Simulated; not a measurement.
# Molecular dynamics of CH4Cl2Sn

Input:

```yaml
crystal:
  periodic: [false, false, false]
  atoms:
    - { symbol: Sn, position_ang: [-0.41383, 0.049887, 0.424696] }
    - { symbol: H, position_ang: [0.839246, 0.263174, 1.686973] }
    - { symbol: Cl, position_ang: [2.184844, -0.374293, 0.742536] }
    - { symbol: Cl, position_ang: [-0.556871, 1.759527, -1.210818] }
    - { symbol: C, position_ang: [-1.011956, -1.701941, -0.672281] }
    - { symbol: H, position_ang: [-0.787569, -2.598891, -0.079721] }
    - { symbol: H, position_ang: [-2.087962, -1.64526, -0.88802] }
    - { symbol: H, position_ang: [-0.443902, -1.710903, -1.612966] }
basis:
  gaussian: { orbitals: def2-SVP }
hamiltonian:
  xc: pbe0
md:
  timestep: 0.5
  n_steps: 200
  ensemble: nve
  temperature: 300.0
  initial_velocities: maxwell_boltzmann
  seed: 5747
```

Run as:

```bash
$ dft run input.yaml --threads 2 --pin off --max-ram 3072MiB --backend cpu --events-out ev --progress --plain --runs-dir out
```

It starts at the highest image of a converged band. Of that band: Neighbouring images differ by up to 1.5 eV, so the band resolves the path poorly. A vibrational analysis at the climbing image gives one clearly imaginary mode, 981i cm⁻¹: a first-order saddle point.

Output, in part (one step line in 4, the closing report, with atoms numbered from 0):

```
md step     0: t =     0.00 fs  T =   300.0 K  F+E_penalty+E_count = -31961.40642132 eV  E_kin = 0.232668 eV  conserved = -31961.17375332 eV  (26 SCF iters)
md step     4: t =     2.00 fs  T =   255.5 K  F+E_penalty+E_count = -31961.37150398 eV  E_kin = 0.198171 eV  conserved = -31961.17333301 eV  (25 SCF iters)
md step     8: t =     4.00 fs  T =   214.2 K  F+E_penalty+E_count = -31961.33946496 eV  E_kin = 0.166149 eV  conserved = -31961.17331592 eV  (25 SCF iters)
md step    12: t =     6.00 fs  T =   189.8 K  F+E_penalty+E_count = -31961.32070979 eV  E_kin = 0.147213 eV  conserved = -31961.17349649 eV  (26 SCF iters)
md step    16: t =     8.00 fs  T =   156.5 K  F+E_penalty+E_count = -31961.29444673 eV  E_kin = 0.121402 eV  conserved = -31961.17304521 eV  (25 SCF iters)
md step    20: t =    10.00 fs  T =   203.9 K  F+E_penalty+E_count = -31961.33159288 eV  E_kin = 0.158145 eV  conserved = -31961.17344757 eV  (27 SCF iters)
md step    24: t =    12.00 fs  T =   256.6 K  F+E_penalty+E_count = -31961.37231422 eV  E_kin = 0.199027 eV  conserved = -31961.17328704 eV  (27 SCF iters)
md step    28: t =    14.00 fs  T =   341.8 K  F+E_penalty+E_count = -31961.43814249 eV  E_kin = 0.265064 eV  conserved = -31961.17307815 eV  (25 SCF iters)
md step    32: t =    16.00 fs  T =   516.5 K  F+E_penalty+E_count = -31961.57385807 eV  E_kin = 0.400569 eV  conserved = -31961.17328940 eV  (31 SCF iters)
md step    36: t =    18.00 fs  T =   749.8 K  F+E_penalty+E_count = -31961.75458489 eV  E_kin = 0.581552 eV  conserved = -31961.17303282 eV  (31 SCF iters)
md step    40: t =    20.00 fs  T =  1092.9 K  F+E_penalty+E_count = -31962.02104121 eV  E_kin = 0.847576 eV  conserved = -31961.17346515 eV  (31 SCF iters)
md step    44: t =    22.00 fs  T =  1448.6 K  F+E_penalty+E_count = -31962.29741350 eV  E_kin = 1.123469 eV  conserved = -31961.17394428 eV  (31 SCF iters)
md step    48: t =    24.00 fs  T =  1699.5 K  F+E_penalty+E_count = -31962.49215906 eV  E_kin = 1.318100 eV  conserved = -31961.17405907 eV  (31 SCF iters)
md step    52: t =    26.00 fs  T =  1824.5 K  F+E_penalty+E_count = -31962.58926488 eV  E_kin = 1.414986 eV  conserved = -31961.17427858 eV  (25 SCF iters)
md step    56: t =    28.00 fs  T =  1796.3 K  F+E_penalty+E_count = -31962.56704758 eV  E_kin = 1.393106 eV  conserved = -31961.17394168 eV  (25 SCF iters)
md step    60: t =    30.00 fs  T =  1717.8 K  F+E_penalty+E_count = -31962.50593476 eV  E_kin = 1.332257 eV  conserved = -31961.17367802 eV  (25 SCF iters)
md step    64: t =    32.00 fs  T =  1662.8 K  F+E_penalty+E_count = -31962.46342352 eV  E_kin = 1.289611 eV  conserved = -31961.17381243 eV  (24 SCF iters)
md step    68: t =    34.00 fs  T =  1607.1 K  F+E_penalty+E_count = -31962.42009940 eV  E_kin = 1.246412 eV  conserved = -31961.17368775 eV  (24 SCF iters)
md step    72: t =    36.00 fs  T =  1553.8 K  F+E_penalty+E_count = -31962.37903396 eV  E_kin = 1.205035 eV  conserved = -31961.17399873 eV  (24 SCF iters)
md step    76: t =    38.00 fs  T =  1416.9 K  F+E_penalty+E_count = -31962.27279529 eV  E_kin = 1.098880 eV  conserved = -31961.17391574 eV  (24 SCF iters)
md step    80: t =    40.00 fs  T =  1210.8 K  F+E_penalty+E_count = -31962.11254012 eV  E_kin = 0.939065 eV  conserved = -31961.17347493 eV  (24 SCF iters)
md step    84: t =    42.00 fs  T =  1038.3 K  F+E_penalty+E_count = -31961.97868446 eV  E_kin = 0.805300 eV  conserved = -31961.17338398 eV  (23 SCF iters)
md step    88: t =    44.00 fs  T =   944.8 K  F+E_penalty+E_count = -31961.90591971 eV  E_kin = 0.732731 eV  conserved = -31961.17318868 eV  (23 SCF iters)
md step    92: t =    46.00 fs  T =   968.3 K  F+E_penalty+E_count = -31961.92446371 eV  E_kin = 0.750972 eV  conserved = -31961.17349175 eV  (24 SCF iters)
md step    96: t =    48.00 fs  T =  1042.0 K  F+E_penalty+E_count = -31961.98166901 eV  E_kin = 0.808116 eV  conserved = -31961.17355299 eV  (24 SCF iters)
md step   100: t =    50.00 fs  T =  1141.3 K  F+E_penalty+E_count = -31962.05864817 eV  E_kin = 0.885161 eV  conserved = -31961.17348720 eV  (23 SCF iters)
md step   104: t =    52.00 fs  T =  1271.5 K  F+E_penalty+E_count = -31962.15977194 eV  E_kin = 0.986109 eV  conserved = -31961.17366288 eV  (23 SCF iters)
md step   108: t =    54.00 fs  T =  1407.2 K  F+E_penalty+E_count = -31962.26485536 eV  E_kin = 1.091393 eV  conserved = -31961.17346203 eV  (23 SCF iters)
md step   112: t =    56.00 fs  T =  1582.9 K  F+E_penalty+E_count = -31962.40140034 eV  E_kin = 1.227665 eV  conserved = -31961.17373543 eV  (23 SCF iters)
md step   116: t =    58.00 fs  T =  1739.3 K  F+E_penalty+E_count = -31962.52272623 eV  E_kin = 1.348908 eV  conserved = -31961.17381811 eV  (24 SCF iters)
md step   120: t =    60.00 fs  T =  1843.4 K  F+E_penalty+E_count = -31962.60346785 eV  E_kin = 1.429647 eV  conserved = -31961.17382134 eV  (23 SCF iters)
md step   124: t =    62.00 fs  T =  1886.1 K  F+E_penalty+E_count = -31962.63695412 eV  E_kin = 1.462806 eV  conserved = -31961.17414853 eV  (30 SCF iters)
md step   128: t =    64.00 fs  T =  1788.1 K  F+E_penalty+E_count = -31962.56093363 eV  E_kin = 1.386796 eV  conserved = -31961.17413744 eV  (26 SCF iters)
md step   132: t =    66.00 fs  T =  1551.2 K  F+E_penalty+E_count = -31962.37704396 eV  E_kin = 1.203058 eV  conserved = -31961.17398629 eV  (30 SCF iters)
md step   136: t =    68.00 fs  T =  1248.5 K  F+E_penalty+E_count = -31962.14201954 eV  E_kin = 0.968313 eV  conserved = -31961.17370614 eV  (30 SCF iters)
md step   140: t =    70.00 fs  T =   979.3 K  F+E_penalty+E_count = -31961.93295376 eV  E_kin = 0.759511 eV  conserved = -31961.17344284 eV  (30 SCF iters)
md step   144: t =    72.00 fs  T =   814.4 K  F+E_penalty+E_count = -31961.80519047 eV  E_kin = 0.631647 eV  conserved = -31961.17354311 eV  (31 SCF iters)
md step   148: t =    74.00 fs  T =   729.9 K  F+E_penalty+E_count = -31961.73946596 eV  E_kin = 0.566066 eV  conserved = -31961.17339986 eV  (31 SCF iters)
md step   152: t =    76.00 fs  T =   774.7 K  F+E_penalty+E_count = -31961.77396628 eV  E_kin = 0.600858 eV  conserved = -31961.17310822 eV  (31 SCF iters)
md step   156: t =    78.00 fs  T =  1023.9 K  F+E_penalty+E_count = -31961.96746416 eV  E_kin = 0.794076 eV  conserved = -31961.17338776 eV  (31 SCF iters)
md step   160: t =    80.00 fs  T =  1394.1 K  F+E_penalty+E_count = -31962.25499881 eV  E_kin = 1.081181 eV  conserved = -31961.17381816 eV  (31 SCF iters)
md step   164: t =    82.00 fs  T =  1749.4 K  F+E_penalty+E_count = -31962.53090589 eV  E_kin = 1.356787 eV  conserved = -31961.17411924 eV  (27 SCF iters)
md step   168: t =    84.00 fs  T =  1990.4 K  F+E_penalty+E_count = -31962.71786514 eV  E_kin = 1.543666 eV  conserved = -31961.17419932 eV  (30 SCF iters)
md step   172: t =    86.00 fs  T =  2104.3 K  F+E_penalty+E_count = -31962.80589606 eV  E_kin = 1.632009 eV  conserved = -31961.17388754 eV  (31 SCF iters)
md step   176: t =    88.00 fs  T =  2162.3 K  F+E_penalty+E_count = -31962.85114714 eV  E_kin = 1.677010 eV  conserved = -31961.17413721 eV  (24 SCF iters)
md step   180: t =    90.00 fs  T =  2128.9 K  F+E_penalty+E_count = -31962.82524691 eV  E_kin = 1.651123 eV  conserved = -31961.17412368 eV  (25 SCF iters)
md step   184: t =    92.00 fs  T =  1997.1 K  F+E_penalty+E_count = -31962.72292850 eV  E_kin = 1.548835 eV  conserved = -31961.17409316 eV  (27 SCF iters)
md step   188: t =    94.00 fs  T =  1756.1 K  F+E_penalty+E_count = -31962.53615038 eV  E_kin = 1.361984 eV  conserved = -31961.17416686 eV  (30 SCF iters)
md step   192: t =    96.00 fs  T =  1396.5 K  F+E_penalty+E_count = -31962.25638577 eV  E_kin = 1.083080 eV  conserved = -31961.17330580 eV  (25 SCF iters)
md step   196: t =    98.00 fs  T =  1102.3 K  F+E_penalty+E_count = -31962.02836918 eV  E_kin = 0.854920 eV  conserved = -31961.17344934 eV  (25 SCF iters)
md step   200: t =   100.00 fs  T =   855.9 K  F+E_penalty+E_count = -31961.83752960 eV  E_kin = 0.663777 eV  conserved = -31961.17375230 eV  (28 SCF iters)
Total energy: -31961.83755764 eV, -1174.5758657315 hartree
Atom 0 at    -0.437383    -0.002821     0.381910 Å, force     2.650810     0.250426    -0.904217 eV/Å
Atom 1 at    -1.855023     0.638751     1.069473 Å, force     0.163435    -0.025603     1.015245 eV/Å
Atom 2 at     2.198389    -0.222447     0.667201 Å, force    -2.378420     0.214162     0.232391 eV/Å
Atom 3 at    -0.368837     1.833210    -1.095414 Å, force     0.120798    -0.100238    -0.269393 eV/Å
Atom 4 at    -1.083170    -1.848305    -0.406089 Å, force    -1.244726    -0.436251     0.165900 eV/Å
Atom 5 at    -0.555017    -2.830738    -0.469485 Å, force     0.032428     0.946897     0.037662 eV/Å
Atom 6 at    -1.935684    -1.916390     0.307241 Å, force     0.206992    -0.613418    -0.157969 eV/Å
Atom 7 at    -1.601343    -1.563699    -1.343110 Å, force     0.448684    -0.235975    -0.119618 eV/Å
Dipole moment:    -0.781369    -0.534628     0.267302 e Å
```

The run went to its last step. The conserved energy stayed within 0.092 meV per atom of its start (net change 0.00013 meV per atom), so the integration is sound. The kinetic energy rose, since the run started high on the potential surface and went downhill. A run of 0.1 ps of so small a system gives no equilibrium averages. The orbitals stay closed-shell, which can raise the energy where a bond breaks towards radicals; this wasn't checked here.

Between its relaxed ends the band would form H2–Cl3 and break Sn1–H2. These pairs go: H2–Cl3 1.76 → 4.16 Å, Sn1–H2 1.79 → 1.70 Å. In the last frame they stand as before the step (other bonds may differ from the relaxed reactants and products). It ends as one piece, CH4Cl2Sn. Pairs count as bonded within 1.25 times the sum of covalent radii (0.12 Å more for H–H).

Last frame:

```xyz
8
Properties=species:S:1:pos:R:3
Sn -0.437 -0.003 0.382
H -1.855 0.639 1.069
Cl 2.198 -0.222 0.667
Cl -0.369 1.833 -1.095
C -1.083 -1.848 -0.406
H -0.555 -2.831 -0.469
H -1.936 -1.916 0.307
H -1.601 -1.564 -1.343
```

The run took 9.1 min on 2 threads of Arm Neoverse V1, on a shared host, peak memory 0.22 GiB.
